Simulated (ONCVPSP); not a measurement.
# LDA (Perdew-Zunger) ONCV dataset for copper (Cu), scalar-relativistic all-electron reference.

Input for ONCVPSP 4.0.1:

```
# ATOM AND REFERENCE CONFIGURATION
# atsym  z   nc   nv     iexc    psfile
  Cu 29.00    3    4        3      upf
#
#   n    l    f
    1    0    2.00
    2    0    2.00
    2    1    6.00
    3    0    2.00
    3    1    6.00
    3    2   10.00
    4    0    0.50
#
# PSEUDOPOTENTIAL AND OPTIMIZATION
# lmax
    2
#
#   l,   rc,      ep,       ncon, nbas, qcut
    0    1.45    0.00    4    7   10.00
    1    1.00    0.00    3    6   12.50
    2    1.00    0.00    4    8   18.50
#
# LOCAL POTENTIAL
# lloc, lpopt,  rc(5),   dvloc0
    2    5    1.00    0.00
#
# VANDERBILT-KLEINMAN-BYLANDER PROJECTORs
# l, nproj, debl
    0    2    0.30
    1    2    2.40
    2    0    2.90
#
# MODEL CORE CHARGE
# icmod, fcfact, rcfact
    3    5.75    1.45
#
# LOG DERIVATIVE ANALYSIS
# epsh1, epsh2, depsh
   -6.00    5.00    0.04
#
# OUTPUT GRID
# rlmax, drl
    6.00    0.01
#
# TEST CONFIGURATIONS
# ncnf
    4
# nvcnf
#   n    l    f
    4
    3    0    2.00
    3    1    6.00
    3    2   10.00
    4    0    1.00
#
    4
    3    0    2.00
    3    1    6.00
    3    2   10.00
    4    0    0.00
#
    4
    3    0    2.00
    3    1    6.00
    3    2    9.00
    4    0    0.00
#
    4
    3    0    2.00
    3    1    6.00
    3    2    9.00
    4    0    2.00
#
```

Command:

```bash
oncvpsp.x < Cu.dat > Cu.out
```

Resulting log (shortened: citation, most of the input echo, consistency checks and plot data are left out):

```
ONCVPSP  (Optimized Norm-Conservinng Vanderbilt PSeudopotential)
scalar-relativistic version 4.0.1

#   n    l    f        energy (Ha)
    1    0    2.00    -3.2477275E+02
    2    0    2.00    -3.9116865E+01
    2    1    6.00    -3.3826600E+01
    3    0    2.00    -4.3468511E+00
    3    1    6.00    -2.7995396E+00
    3    2   10.00    -3.4781985E-01
    4    0    0.50    -3.0856595E-01

Reference configufation results
  iterations    39
  all-electron total energy (Ha)   -1.65213788D+03

Begin loop to  construct optimized pseudo wave functions
and semi-local pseudopoentials for all angular momenta

Calculating optimized projector #   1

 for l=   0

    Fraction of norm inside rc  0.985137
    Optimizing pswf for qcut=  10.00 a_B^-1,  ecut=  50.02 Ha
    Residual kinetic energy error=  3.79D-08 Ha

    Energy error per electron        Cutoff
         Ha          eV             Ha
         0.01000     0.27211       13.04
         0.00100     0.02721       16.54
         0.00010     0.00272       26.33
         0.00001     0.00027       35.82

Calculating optimized projector #   2

 for l=   0

    Fraction of norm inside rc  0.079116
    Optimizing pswf for qcut=  10.00 a_B^-1,  ecut=  50.02 Ha
    Residual kinetic energy error=  9.46D-08 Ha

    Energy error per electron        Cutoff
         Ha          eV             Ha
         0.01000     0.27211        8.99
         0.00100     0.02721       13.59
         0.00010     0.00272       30.90
         0.00001     0.00027       38.92

WARNING wellstate: negative energy specified for n= 4 l=  1
WARNING scattering state with energy  0.25000000
WARNING will be used for the first projector

   Wellstate for l =  1  n =  4
     eigenvalue =   0.2500
     asymptotic potential =   0.7500
     half-point radius =  2.6185

Calculating optimized projector #   1

 for l=   1

    Fraction of norm inside rc  0.813898
    Optimizing pswf for qcut=  12.49 a_B^-1,  ecut=  77.97 Ha
    Residual kinetic energy error=  4.50D-07 Ha

    Energy error per electron        Cutoff
         Ha          eV             Ha
         0.01000     0.27211       36.18
         0.00100     0.02721       46.42
         0.00010     0.00272       55.04
         0.00001     0.00027       62.17

Calculating optimized projector #   2

 for l=   1

    Fraction of norm inside rc  0.044368
    Optimizing pswf for qcut=  12.49 a_B^-1,  ecut=  77.97 Ha
    Residual kinetic energy error=  1.31D-07 Ha

    Energy error per electron        Cutoff
         Ha          eV             Ha
         0.01000     0.27211       27.36
         0.00100     0.02721       38.06
         0.00010     0.00272       47.57
         0.00001     0.00027       55.31

Calculating optimized projector #   1

 for l=   2

    Fraction of norm inside rc  0.600176
    Optimizing pswf for qcut=  18.50 a_B^-1,  ecut= 171.17 Ha
    Residual kinetic energy error=  1.69D-06 Ha

    Energy error per electron        Cutoff
         Ha          eV             Ha
         0.01000     0.27211       94.14
         0.00100     0.02721      114.62
         0.00010     0.00272      131.53
         0.00001     0.00027      146.82

Construct Vanderbilt / Kleinmman-Bylander projectors

B matrix Hermiticity error, ll=   0
   1   2    4.5692E-04

  Orthonormal projector coefficients  2.7889E+01  3.8248E+00

B matrix Hermiticity error, ll=   1
   1   2    4.1526E-04

  Orthonormal projector coefficients  1.4931E+01 -8.3848E+00

Model core correction analysis
  based on d2Exc/dn_idn_j

d2excae - all-electron derivatives

   -4.105889D-02   -3.842389D-02   -2.758763D-02   -2.072017D-03
   -3.842392D-02   -3.692608D-02   -2.710456D-02   -2.552696D-03
   -2.758765D-02   -2.710455D-02   -2.443921D-02   -8.736109D-03
   -2.071963D-03   -2.552603D-03   -8.729394D-03   -4.226666D-02

d2excps - pseudofunction derivatives with no core correction

   -5.006321D-02   -4.110729D-02   -3.126234D-02   -2.701014D-03
   -4.110769D-02   -3.942604D-02   -3.075618D-02   -2.676203D-03
   -3.126252D-02   -3.075618D-02   -2.674674D-02   -8.880368D-03
   -2.701124D-03   -2.676112D-03   -8.873657D-03   -4.230240D-02

rms 2nd derivative error    3.178024E-03

rmatch, rhocmatch    0.3437   88.7360

Teter function model core charge with specified parameters

d2excps - pseudofunction derivatives with core correction

   -3.747549D-02   -3.555371D-02   -2.738349D-02   -1.993086D-03
   -3.555360D-02   -3.607951D-02   -2.823338D-02   -2.378614D-03
   -2.738336D-02   -2.823336D-02   -2.480598D-02   -8.675359D-03
   -1.993021D-03   -2.378514D-03   -8.668644D-03   -4.226228D-02

rms 2nd derivative error    1.433547E-03

Pseudoatom total energy -197.832620

Diagnostic tests using Vanderbilt-Kleinman-Bylander pseudopotentials
  1 or more projectors used as specified by nproj input data

   l    rcore       rmatch      e in        delta e   norm test  slope test

   0   1.4532604   1.4973846  -4.3468511   0.0000051   1.0002325   1.0001996
   0   1.4532604   1.4973846  -0.3085660   0.0000024   1.0000262   1.0000200

   1   1.0029254   1.0333764  -2.7995396  -0.0000598   1.0002894   1.0003079
   1   1.0029254   1.0333764   0.2500000  -0.0000549   1.0002900   1.0002900

   2   1.0029254   1.0333764  -0.3478199   0.0000000   1.0000018   1.0000052

 Testing for bound ghosts
   n   l    E NL Schr. Eq   E Basis Diag.   E Cutoff

   1   0       -4.346846       -4.346386     90.48
   2   0       -0.308564       -0.240341     90.48

   2   1       -2.799599       -2.799225    154.09

 Testing for highly-localized positive-energy ghosts
       l    <radius>/rc     E Basis Diag.   E Cutoff

       0        0.989575        9.226832     90.48  WARNING - GHOST(+)

Test configuration 0

   n   l     f        eae           eps        diff
   1   0  2.0000 -324.77275014
   2   0  2.0000  -39.11686489
   2   1  6.0000  -33.82660046
   3   0  2.0000   -4.34685114   -4.34684603    5.10D-06
   3   1  6.0000   -2.79953955   -2.79959940   -5.98D-05
   3   2 10.0000   -0.34781985   -0.34781981    4.24D-08
   4   0  0.5000   -0.30856595   -0.30856355    2.41D-06

    Total energies and differences
      AE_ref= -1.65213788D+03  AE_tst= -1.65213788D+03  dif=  0.00D+00
      PS_ref= -1.97832620D+02  PS_tst= -1.97832620D+02  dif=  5.68D-14
      PSP excitation error= -5.68D-14

Test configuration 1

psatom: WARNING lschvkbb convergence error n,l,iter=   3   2  45
ea(ii),et,emin,emax -2.302670E-01 -2.072403E-01 -2.072403E-01 -2.072403E-01
run_config: WARNING for fully non-local PS atom, stg. 1
 WARNING no output for configuration 2

Test configuration 2

   n   l     f        eae           eps        diff
   1   0  2.0000 -324.94037926
   2   0  2.0000  -39.27899553
   2   1  6.0000  -33.98922222
   3   0  2.0000   -4.51414786   -4.51368453    4.63D-04
   3   1  6.0000   -2.96740746   -2.96720516    2.02D-04
   3   2 10.0000   -0.51473664   -0.51472041    1.62D-05

    Total energies and differences
      AE_ref= -1.65213788D+03  AE_tst= -1.65194928D+03  dif=  1.89D-01
      PS_ref= -1.97832620D+02  PS_tst= -1.97644008D+02  dif=  1.89D-01
      PSP excitation error= -3.77D-06

Test configuration 3

   n   l     f        eae           eps        diff
   1   0  2.0000 -325.56678550
   2   0  2.0000  -39.91760538
   2   1  6.0000  -34.62637066
   3   0  2.0000   -5.13726504   -5.13908164   -1.82D-03
   3   1  6.0000   -3.58562736   -3.58662563   -9.98D-04
   3   2  9.0000   -1.10180958   -1.10228474   -4.75D-04

    Total energies and differences
      AE_ref= -1.65213788D+03  AE_tst= -1.65115229D+03  dif=  9.86D-01
      PS_ref= -1.97832620D+02  PS_tst= -1.96846772D+02  dif=  9.86D-01
      PSP excitation error= -2.55D-04

Test configuration 4

   n   l     f        eae           eps        diff
   1   0  2.0000 -324.81207852
   2   0  2.0000  -39.18168459
   2   1  6.0000  -33.88882504
   3   0  2.0000   -4.38831506   -4.39073358   -2.42D-03
   3   1  6.0000   -2.83595273   -2.83738073   -1.43D-03
   3   2  9.0000   -0.35982355   -0.35997423   -1.51D-04
   4   0  2.0000   -0.22224103   -0.22229620   -5.52D-05

    Total energies and differences
      AE_ref= -1.65213788D+03  AE_tst= -1.65218562D+03  dif= -4.77D-02
      PS_ref= -1.97832620D+02  PS_tst= -1.97880325D+02  dif= -4.77D-02
      PSP excitation error= -2.97D-05
```

The run took about 1.9 s on one core of a shared server CPU.
